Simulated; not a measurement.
Reactions of AsGeH₅O (`O[AsH][GeH3]`).

Isolated molecules relaxed with PBE0-D4/def2-TZVP; ΔE leaves out vibrations. CCSD(T)/CBS adds triple-zeta CCSD(T) − MP2 to the extrapolated MP2 energy (def2 sets, frozen cores). This one scheme is used for every species. DFT in def2-TZVPP. B3LYP here is the variant with VWN-RPA as its local correlation; programs differ in this. Elements past krypton have def2 core potentials. For As, Br, Ge, Te outer-core shells are correlated without core-valence functions, which leaves a few kJ/mol of doubt a bond. Scalar relativity is left out up to krypton. Each species was taken in one conformer, which may not be the lowest.

| reaction | B3LYP-D4 (kcal/mol) | CCSD/CBS(def2) (kcal/mol) | PBE-D4 (kcal/mol) | HF/CBS(def2) (kcal/mol) | CCSD(T)/CBS(def2) (kcal/mol) |
| --- | --- | --- | --- | --- | --- |
| `O[AsH][GeH3]` + `CC[Te]C` → `C[Te][AsH]O` + `C[CH2][GeH3]` | -12.8 | -12.2 | -13.1 | -11.6 | -12.5 |
| `O[AsH][GeH3]` + HBr → `[GeH3][Br]` + `O[AsH2]` | -10.4 | -11.5 | -8.9 | -16.7 | -10.9 |
| `O[AsH][GeH3]` + `[OH][GeH]([OH])[OH]` → `O[AsH]O` + `[OH][GeH]([OH])[GeH3]` | 10.6 | 11.8 | 9.2 | 14.1 | 11.4 |
| `O[AsH][GeH3]` + `ClB1C[SiH2]1` → `O[AsH2]` + `ClB1C[SiH]1[GeH3]` | 2.2 | 1.2 | 1.0 | 2.6 | 1.0 |
| `O[AsH][GeH3]` + NH₃ → `N[AsH]O` + GeH₄ | 7.6 | 7.3 | 8.3 | 4.8 | 7.3 |
| `O[AsH][GeH3]` + `C=CBr` → `[GeH3]/[CH]=C\Br` + `O[AsH2]` | 11.7 | 9.8 | 12.0 | 11.0 | 9.5 |
| `O[AsH][GeH3]` + `NB(O)F` → `OB(F)[NH][GeH3]` + `O[AsH2]` | 5.9 | 4.0 | 7.9 | 1.5 | 4.3 |

Largest T1 diagnostic: 0.013, for `ClB1C[SiH2]1`.

Wall times of runs on species here (2 to 12 atoms): PBE-D4/def2-TZVPP single point (19 runs), 0.55 to 4.5 s each; PBE0-D4/def2-TZVP vibrational analysis (15 runs), 3.5 s to 2.5 min each. They ran on 2 to 4 threads of various AMD EPYC, Arm Neoverse and Intel Xeon processors (where recorded). Some hosts were shared, and the program was a development build.
